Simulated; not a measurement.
Results of a calculation; reference values are marked as such.
Species: the radium ion Ra67+. Configuration: [Ar] 3d3.

Code: a radial shooting solver on a logarithmic mesh with Libxc functionals. Model: scalar-relativistic Kohn-Sham, Wu-Cohen GGA, spin-polarised, spherical densities, finite nucleus; open shells are filled with parallel spins first (spin-orbit coupling, left out, can overturn this in heavy ions); Fermi nuclear charge, rms radius 5.7211 fm.

Energy parts (Ry):
part                       energy
total                 -40132.8916
kinetic                47651.5840
electron-nucleus      -91827.2816
Hartree                 4527.5056
exchange-correlation    -484.6995

Orbitals (lengths in bohr, moments of r in powers of bohr; r(max) is where P^2 peaks):
orbital  occ.  eigenvalue (Ry)      <r>    r(max)       <r^4>
1s up       1        -8033.535  0.01457  0.008786   2.473e-07
1s down     1        -8033.510  0.01457  0.008786   2.473e-07
2s up       1        -1779.219  0.06087   0.05154  0.00003359
2s down     1        -1777.813  0.06084   0.05152  0.00003352
2p up       3        -1559.789  0.05598   0.04348  0.00002900
2p down     3        -1558.603  0.05594   0.04346  0.00002892
3s up       1        -681.5923   0.1505    0.1417   0.0009885
3s down     1        -679.8816   0.1507    0.1418   0.0009928
3p up       3        -618.5288   0.1514    0.1420    0.001074
3p down     3        -616.8480   0.1516    0.1421    0.001079
3d up       3        -568.7422   0.1352    0.1140   0.0007423
3d down     0        -566.6399   0.1354    0.1141   0.0007482

The highest occupied level is 3d up at -7738.1 eV. Summed over all electrons, <r^2> = 0.3069 bohr^2, which gives a Langevin (diamagnetic) susceptibility term of -0.243 x 10^-6 cm^3/mol.

Run on one thread of a shared host, so times are rough (Arm Neoverse V2): 0.12 s of CPU time, 0.12 s wall, 13 iterations on 2189 mesh points.
